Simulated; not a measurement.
Reactions of CH$_{8}$BFSi$_{2}$, SMILES `FC([SiH3])B[SiH3]`.

Computed with an electronic-structure code on PBE0-D4/def2-TZVP structures; ΔE is electronic, products minus reactants. CBS: MP2 limit from def2 TZ/QZ plus the TZ coupled-cluster correction, frozen cores. This one scheme is used for every species. Elements past krypton have def2 core potentials. For Se, Te outer-core shells are correlated without core-valence functions, which leaves a few kJ/mol of doubt a bond. Scalar relativity is left out up to krypton. One conformer a species, not always the lowest.

Problem. Order these by ΔE at CCSD(T)/CBS, lowest first. (Estimate.)
A. `FC([SiH3])B[SiH3]` → `F[SiH2]BC[SiH3]`
B. `FC([SiH3])B[SiH3]` + `NB(F)F` → `FB(F)N[SiH3]` + `BC(F)[SiH3]`
C. `FC([SiH3])B[SiH3]` + `BO` → `BOC(F)B[SiH3]` + SiH₄
D. `FC([SiH3])B[SiH3]` + `C[SeH]` → `C[Se]B[SiH3]` + `FC[SiH3]`
E. `FC([SiH3])B[SiH3]` → `BC([SiH3])[SiH2]F`
F. `FC([SiH3])B[SiH3]` + `N=CCF` → `FC/C=N\[SiH3]` + `BC(F)[SiH3]`
G. `FC([SiH3])B[SiH3]` → `C[SiH](F)B[SiH3]`
H. `FC([SiH3])B[SiH3]` + `CC[TeH]` → `CC[Te][SiH3]` + `BC(F)[SiH3]`

Solution. E (-287.0 kJ/mol), A (-242.7 kJ/mol), G (-216.3 kJ/mol), D (-91.5 kJ/mol), H (-73.7 kJ/mol), B (-56.4 kJ/mol), F (-36.7 kJ/mol), C (+70.4 kJ/mol).

Largest T1 diagnostic: 0.014, for `BOC(F)B[SiH3]`.

Wall-clock times of runs on species here (5 to 13 atoms): PBE0-D4/def2-TZVP relaxation (17 runs), 2 s to 2.1 min each; PBE0-D4/def2-TZVP vibrational analysis (13 runs), 9 s to 5.2 min each. They ran on 2 to 4 threads of various AMD EPYC, Arm Neoverse and Intel Xeon processors (where recorded). Some hosts were shared, and the program was a development build.
